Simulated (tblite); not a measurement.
C2H5, charge +1, singlet, at a GFN2-xTB geometry (a state made from the parent by changing its charge); tblite with GFN1-xTB with ALPB(water).

The tblite input:
```
$ tblite run mol.xyz --method gfn1 --charge 1 --spin 0 --alpb water --json tblite.json --no-restart

# file mol.xyz
7

C      0.73149949    -0.11379721    -0.00501534
C     -0.63067040     0.14198877    -0.00022929
H      1.47429024     0.67438726    -0.10389260
H      1.12056285    -1.12450943     0.09092181
H     -1.11179911    -0.36768008     0.86634101
H     -0.93972155     1.18105279    -0.10094890
H     -1.14830696    -0.53239995    -0.72095357
```

Task: Write the output that tblite gives for this input, abridged.

Result: 
```
xTB calculator
 | screened Coulomb repulsion
 | Coulomb electrostatics
 |  * isotropic Klopman-Ohno-Mataga-Nishimoto electrostatics
 |  * onsite third-order electrostatics
 | DFT-D3(BJ) dispersion correction
 | Interactions (3)
 | [1] alpb/gbsa reaction field model
 | [2] cds contribution to solvation
 | [3] empirical free energy shift and standard state/solvent correction

halogen bonding energy    0.0000000000000E+00 Eh
repulsion energy          1.1064369399092E-01 Eh
dispersion energy        -1.1178599059238E-03 Eh
interaction energy        2.1868048690166E-03 Eh
number of electrons       1.2000000000000E+01 e
integral cutoff           1.9731147476801E+01 bohr

------------------------------------------------------------
  cycle        total energy    energy error   density error
------------------------------------------------------------
      1     -6.424145024935  -6.5358577E+00   4.8463370E-01
      2     -6.431579690218  -7.4346653E-03   2.8266112E-01
      3     -6.430752678773   8.2701144E-04   5.6994444E-02
      4     -6.432283792121  -1.5311133E-03   5.3597087E-03
      5     -6.432288708849  -4.9167272E-06   1.2236800E-03
      6     -6.432289320995  -6.1214682E-07   3.6304533E-04
      7     -6.432289415191  -9.4195986E-08   2.6121563E-05
      8     -6.432289416180  -9.8829744E-10   1.3162298E-05
------------------------------------------------------------

electronic energy        -6.5440020551337E+00 Eh
total energy             -6.4322894161797E+00 Eh

Post processing:
 | Mayer-Wiberg bond orders

[Info] JSON dump of results written to 'tblite.json'
```
